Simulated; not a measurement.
Values are calculated unless marked as measured or tabulated.
The bromine ion Br+, 34 electrons, occupied as [Ar] 3d10 4s2 4p4. Level of theory: scalar-relativistic Kohn-Sham, r2SCAN, spin-unpolarised, spherical densities, finite nucleus; meta-GGA in the generalised Kohn-Sham scheme; Fermi nuclear charge, rms radius 4.1629 fm (a radial shooting solver on a logarithmic mesh with Libxc functionals).

Local quantities along the radius. ELF = 1/(1 + alpha^2) is the electron localisation function; alpha = (tau - tau_W)/tau_unif compares the Pauli kinetic energy density with that of the uniform gas. tau is taken from the large components.

```
   r/bohr * ELF (the largest magnitude, 1, reaches the edge; | marks zero)
 0.002456 |                                                      *
 0.003198 |                                                      *
 0.004198 |                                                      *
 0.005466 |                                                      *
 0.007117 |                                                      *
 0.009342 |                                                      *
  0.01216 |                                                      *
  0.01597 |                                                      *
  0.02079 |                                                     *
  0.02707 |                                                    *
  0.03554 |                                              *
  0.04627 |                              *
  0.06074 |                *
  0.07909 |                   *
    0.103 |                                 *
   0.1352 |                                          *
    0.176 |                                      *
    0.231 |                   *
   0.3008 |              *
   0.3917 |                                 *
   0.5142 |                                          *
   0.6695 |                                     *
   0.8788 |                  *
    1.144 |          *
     1.49 |                               *
    1.956 |                                           *
    2.547 |                                     *
    3.343 |                 *
    4.353 |  *
    5.668 *
```

On this mesh the ELF has minima near r = 0.069, 0.26, 1.1 bohr, which separate the shells, and maxima near 0.0016 (1.00), 0.14 (0.78), 0.51 (0.78), 2.0 (0.80).

Time and hardware: the run behind this took 0.08 s of wall time on one thread of Arm Neoverse V2. The host was shared with other jobs, which can slow a run.
